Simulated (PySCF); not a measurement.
## Finite-field polarisability of F⁻ (fluorine, charge -1)

[Ne], closed-shell 1S. All numbers are calculated (PySCF 2.14, no relativity, point nucleus, in aug-cc-pVQZ (6s5p4d3f2g, 80 functions)). Frozen: 1s2. Energy changes in a uniform field (μhartree):

| axis | F (au) | HF | MP2 | CCSD | CCSD(T) |
| --- | --- | --- | --- | --- | --- |
| x | 0.0049 | -98.660 | -128.909 | -119.431 | -126.672 |
| x | 0.0098 | -394.947 | -516.158 | -478.201 | -507.239 |

Question: Derive α along x at CCSD(T) from the two fields.

Answer: With ΔE = −αF²/2 − γF⁴/24, α = −(16 ΔE(F) − ΔE(2F))/(6F²) = 10.55 bohr³.

Question: And the mean polarisability at each level?

Answer: HF 8.216, MP2 10.73, CCSD 9.945, CCSD(T) 10.55 bohr³.

The polarisability of an anion needs two sets of diffuse s and p functions; this basis lacks them, so these values show the method and not the converged property.
